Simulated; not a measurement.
## Two structures, one formula

The two ends of one reaction step of C2H8AlClO, singlet (PBE0-D4/def2-TZVP).

A:

```xyz
13
angstrom
Al 0.6508 -1.0180 -0.2331
C -0.0295 1.8832 0.4613
C -1.2098 -1.4464 0.0493
Cl 2.0841 -1.2911 1.2919
H 0.2305 1.5949 -0.5604
O 1.2179 -0.6032 -1.7731
H 0.2726 2.9199 0.6080
H 0.5004 1.2729 1.1976
H -1.1039 1.7864 0.6091
H -1.3698 -2.5254 -0.0386
H -1.5428 -1.1498 1.0465
H -1.8446 -0.9564 -0.6926
H 2.1442 -0.4670 -1.9658
```

B:

```
13
angstrom
Al 0.2295 -0.2353 0.2741
C -0.0204 1.6464 0.7553
C -1.2394 -1.5080 0.1338
Cl 2.1147 -1.0999 0.9208
H 1.0499 0.8844 -1.8656
O 0.9291 -0.0364 -1.6064
H 0.9002 2.2336 0.6741
H -0.3525 1.7354 1.7948
H -0.7881 2.1352 0.1445
H -0.9317 -2.4342 -0.3599
H -1.6155 -1.7837 1.1242
H -2.0847 -1.0960 -0.4268
H 1.8088 -0.4414 -1.5628
```

Program: an electronic-structure code. Basis: def2-TZVPP. Cores are frozen in the correlated methods. B3LYP uses VWN-RPA correlation.

Q: Which structure is lower at CCSD(T), and by how much? (An estimate is asked for; the value comes from the calculation.)

A: By the calculation: A, by 15.74 kcal/mol (electronic energy, against the other). By their contacts, A is a complex of CH₄AlClO ([CH3][Al]([OH])[Cl]) + CH₄ and B is C₂H₈AlClO ([CH3][Al]([CH3])([OH2])[Cl]).

All methods give the same order:

```csv
method,E(B) − E(A) (kcal/mol)
SPW92,11.27
PBE-D4,15.03
BLYP-D4,18.31
r2SCAN-D4,15.67
B97M-V,16.55
PBE0-D4,14.15
B3LYP-D4,17.35
r2SCAN0-D4,14.88
BHLYP-D4,16.74
CAM-B3LYP-D4,16.64
wB97X-V,15.49
wB97M-V,15.11
B2PLYP,17.34
PBE-QIDH,14.40
RPA on PBE,16.18
HF,18.77
MP2,16.11
CCSD,16.08
CCSD(T),15.74
```

The T1 diagnostic stays at or below 0.010.

Labels in which every atom is bracketed show which atoms are joined, not bond orders.

For scale, one of the runs: CCSD(T)/def2-TZVPP, 289 basis functions, launched by `dft run in.yaml --threads 8 --pin off --events-out ev --progress --plain --max-ram 19148MiB`. Hardware: 8 CPU threads of an Arm Neoverse V1, shared host. Wall time 2.3 min; peak host memory 8.8 GiB.
